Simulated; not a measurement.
Input (SVWN5/def2-TZVP):

Input:
```yaml
crystal:
  periodic: [false, false, false]
  atoms:
    - {symbol: Ga, position_ang: [-0.00000000, -0.00000000, -0.05077840]}
    - {symbol: H, position_ang: [0.00000000, 0.00000000, 1.57413054]}
basis:
  gaussian:
    orbitals: def2-TZVP
hamiltonian:
  xc: {name: SVWN5}
magnetization: {spin_polarized: true, initial_magnetization: 2}
relax: {f_tol: 0.003, max_steps: 100}
```

Output:

```
Functional definition: SVWN5
integrals: 0.01 GiB planned
412 factors; their error is unknown
mean field: 0.12 GiB planned
mean field evaluation 1: about -52307.6016 eV, gradient 2.2e1 eV
mean field evaluation 2: about -52306.1144 eV, gradient 3.4e1 eV
mean field evaluation 4: about -52308.4877 eV, gradient 2.1e0 eV
mean field evaluation 8: about -52308.5155 eV, gradient 1.1e0 eV
mean field evaluation 16: about -52308.5253 eV, gradient 1.5e-2 eV
mean field -52308.51359913 eV, -1922.3024187840 hartree, gradient 1.6e-5 eV, S^2 2.002099; 2 other end points of the search recorded, 0 dependent functions left out
the calculation of the forces begins
reference -52308.51362270 eV, -1922.3024196504 hartree; 17, 15 occupied and 37, 39 virtual orbitals, 412 factors
relax step   1: F+E_penalty+E_count = -52308.51359913 eV  Δ(F+E_penalty+E_count) = +0.000e0 eV  max|allowed force component| = 9.625e-2 eV/Å  Δτ_max = 0.0000 Å  (79 SCF iters, accepted)
these checks for a lower state are left out or cut short: starts, cluster_reference, orbital_swaps, neighbouring_geometries, increment
integrals: 0.01 GiB planned
412 factors; their error is unknown
mean field: 0.12 GiB planned
mean field evaluation 32: about -52308.5141 eV, gradient 1.7e-5 eV
mean field -52308.51406226 eV, -1922.3024358038 hartree, gradient 1.7e-5 eV, S^2 2.002061; 0 other end points of the search recorded, 0 dependent functions left out
the calculation of the forces begins
reference -52308.51408582 eV, -1922.3024366695 hartree; 17, 15 occupied and 37, 39 virtual orbitals, 412 factors
relax step   2: F+E_penalty+E_count = -52308.51406226 eV  Δ(F+E_penalty+E_count) = -4.631e-4 eV  max|allowed force component| = 3.102e-2 eV/Å  Δτ_max = 0.0036 Å  (26 SCF iters, accepted)
these checks for a lower state are left out or cut short: starts, cluster_reference, orbital_swaps, neighbouring_geometries, increment
integrals: 0.01 GiB planned
412 factors; their error is unknown
mean field: 0.12 GiB planned
mean field -52308.51411443 eV, -1922.3024377211 hartree, gradient 5.7e-5 eV, S^2 2.002044; 0 other end points of the search recorded, 0 dependent functions left out
the calculation of the forces begins
reference -52308.51413798 eV, -1922.3024385866 hartree; 17, 15 occupied and 37, 39 virtual orbitals, 412 factors
relax step   3: F+E_penalty+E_count = -52308.51411443 eV  Δ(F+E_penalty+E_count) = -5.217e-5 eV  max|allowed force component| = 3.756e-4 eV/Å  Δτ_max = 0.0017 Å  (20 SCF iters, accepted)
integrals: 0.01 GiB planned
412 factors; their error is unknown
mean field: 0.12 GiB planned
mean field -52308.51411443 eV, -1922.3024377211 hartree, gradient 5.7e-5 eV, S^2 2.002044; 2 other end points of the search recorded, 0 dependent functions left out
the calculation of the forces begins
reference -52308.51413798 eV, -1922.3024385866 hartree; 17, 15 occupied and 37, 39 virtual orbitals, 412 factors
Total energy: -52308.51413798 eV, -1922.3024385866 hartree
Atom 0 at     0.000000    -0.000000    -0.045455 Å, force     0.000000     0.000000    -0.000376 eV/Å
Atom 1 at    -0.000000     0.000000     1.568807 Å, force    -0.000000     0.000000     0.000376 eV/Å
Dipole moment:    -0.000000     0.000000    -0.012029 e Å
```

This is an excited triplet: at this geometry the singlet lies 2.01 eV lower at CCSD(T)/CBS(aug-cc-pVTZ,aug-cc-pVQZ).
